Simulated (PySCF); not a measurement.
NQR parameters of NbCp(eta2-H2)(CO)3

Geometry:
```tsv
atom	x (Å)	y (Å)	z (Å)
Nb1	0.192	0.007	-0.573
C2	1.064	0.676	1.491
C3	1.018	-0.752	1.468
C4	-0.322	-1.142	1.374
C5	-1.112	0.037	1.308
C6	-0.246	1.157	1.406
H7	1.955	1.273	1.649
H8	1.867	-1.411	1.612
H9	-0.702	-2.156	1.421
H10	-2.196	0.073	1.323
H11	-0.556	2.193	1.482
H12	2.024	0.441	-1.068
H13	2.040	-0.356	-1.066
C14	-0.085	1.586	-1.781
O15	-0.424	2.500	-2.377
C16	-1.596	-0.026	-1.432
O17	-2.563	-0.044	-2.039
C18	-0.027	-1.569	-1.796
O19	-0.332	-2.489	-2.402
```

Level of theory for the field gradients with picture change: PBE/pcJ-1 (dyall-v2z on Nb), spin–orbit X2C-1e with SNSO screening, isolated molecule, Gaussian nuclear model, GFN1-xTB geometry (PySCF 2.14 with density-fitted X2C routines).

Quadrupole moments (barn): 93Nb -0.32, 17O -0.02558. Density functionals give field gradients at transition metals only roughly, most of all for d10 centres.

(1) Give Vzz, the asymmetry η and eQq/h.

(2) What do the heavy atoms' gradients become without picture change?

## Answers

(1) 
```
nucleus    atoms  Vzz (au)     η  eQq/h (MHz)
   93Nb      Nb1     1.251  0.36        -94.1
    17O  O15/O19     0.158  0.78        -0.95
    17O      O17     0.137  0.58        -0.82
```

(2) 
```csv
atoms,with picture change,without
Nb1,1.251,1.277
```

Vzz in au. Without picture change the untransformed operator acts on decoupled orbitals, whose amplitude near the nucleus is too large.

Cost: the PBE/pcJ-1 Nb:dyall-v2z NMR shielding run behind this (19 atoms in its input) needed 6.2 min (wall time) on 2 threads of Arm Neoverse V2, with a peak memory of 3.3 GiB. The host was shared, so the time is rough.
